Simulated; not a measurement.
Relaxation of a periodic cell of 21 atoms, SiC$_{18}$F$_{2}$ (surface graphene monolayer, adsorbate SiF2), to a largest force component of 0.03 eV/Å in at most 60 steps.

These are results of an electronic-structure code, DFT PBEsol, scalar-relativistic, plane waves, PAW, not measurements. Settings: PAW set soft_1, cutoff 420 eV, k mesh 2x2x1, gaussian smearing 0.05 eV, no spin polarisation.

```xyz
21
Lattice="7.3980 0.0000 0.0000 -3.6990 6.4069 0.0000 0.0000 0.0000 11.0000" Properties=species:S:1:pos:R:3:forces:R:3
C 0.000 0.000 1.000 -0.67 -0.66 -0.23
C 1.233 0.712 1.000 -1.19 1.19 -2.32
C -1.233 2.136 1.000 0.08 0.19 -0.05
C 0.000 2.847 1.000 0.24 -2.24 -0.86
C -2.466 4.271 1.000 0.45 0.22 -0.07
C -1.233 4.983 1.000 -4.34 0.57 -4.53
C 2.466 0.000 1.000 1.27 -0.80 -2.89
C 3.699 0.712 1.000 0.62 0.53 -0.16
C 1.233 2.136 1.000 -0.73 0.90 -0.36
C 2.466 2.847 1.000 0.58 0.19 -0.07
C 0.000 4.271 1.000 0.20 -0.68 -1.48
C 1.233 4.983 1.000 4.55 1.56 -4.12
C 4.932 0.000 1.000 0.08 -0.52 -0.36
C 6.165 0.712 1.000 -0.09 0.21 0.09
C 3.699 2.136 1.000 0.01 0.20 -0.05
C 4.932 2.847 1.000 -0.05 -0.28 -0.03
C 2.466 4.271 1.000 -0.67 0.12 -0.13
C 3.699 4.983 1.000 0.15 0.39 0.36
Si 1.849 0.356 2.760 -0.50 -0.04 7.52
F 3.699 -1.661 2.280 -0.12 -0.69 11.34
F 1.933 1.625 3.914 0.13 -0.36 -1.59
```

Where does it end, and by what steps?

It converged. The force dipped under the threshold on the way, but the program's further checks kept it going. Limits of this set-up: slab without dipole correction, PAW files made for another functional. After 33 steps the energy has fallen by 8.311 eV; F20 moved furthest, 1.89 Å. The start is strongly strained (largest force component 11 eV/Å), so its close contacts needn't be bonds. Parted: C2–Si19 (1.90 → 3.24 Å), C7–Si19 (1.90 → 3.01 Å), C11–F20 (1.37 → 3.40 Å). Joined: Si19–F20 (2.78 → 1.62 Å).

| step | energy less start (eV) | largest force component (eV/Å) | accepted |
| --- | --- | --- | --- |
| 0 | 0.0000 | 11.344 | yes |
| 2 | -4.2968 | 2.468 | yes |
| 4 | -5.0063 | 0.276 | yes |
| 6 | -5.2090 | 0.545 | yes |
| 8 | -5.9193 | 1.691 | yes |
| 10 | -7.3023 | 2.159 | yes |
| 12 | -8.1827 | 0.627 | yes |
| 14 | -8.2454 | 0.844 | no |
| 16 | -8.2993 | 0.041 | yes |
| 18 | -8.3018 | 0.147 | yes |
| 20 | -8.3033 | 0.148 | yes |
| 22 | -8.3056 | 0.158 | yes |
| 24 | -8.3075 | 0.130 | yes |
| 26 | -8.3032 | 0.475 | no |
| 28 | -8.3094 | 0.025 | yes |
| 30 | -8.3101 | 0.117 | yes |
| 32 | -8.3104 | 0.043 | yes |
| 33 | -8.3106 | 0.016 | yes |

```xyz
21
Lattice="7.3980 0.0000 0.0000 -3.6990 6.4069 0.0000 0.0000 0.0000 11.0000" Properties=species:S:1:pos:R:3
C -0.019 -0.001 0.843
C 1.205 0.708 0.846
C -1.266 2.133 0.841
C -0.019 2.854 0.840
C -2.493 4.281 0.844
C -1.265 4.988 0.846
C 2.434 -0.001 0.856
C 3.683 0.719 0.844
C 1.207 2.148 0.841
C 2.433 2.856 0.843
C -0.017 4.270 0.841
C 1.207 4.977 0.842
C 4.906 0.011 0.843
C 6.132 0.720 0.841
C 3.681 2.135 0.843
C 4.906 2.841 0.842
C 2.433 4.269 0.843
C 3.680 4.989 0.845
Si 2.046 -0.244 3.828
F 3.550 -0.827 3.973
F 2.351 1.341 3.968
```

Whether the end is a true minimum wasn't checked by a vibrational analysis.

Run time: 4.7 min on 1 thread of Arm Neoverse V1, on a shared host, peak memory 0.62 GiB.
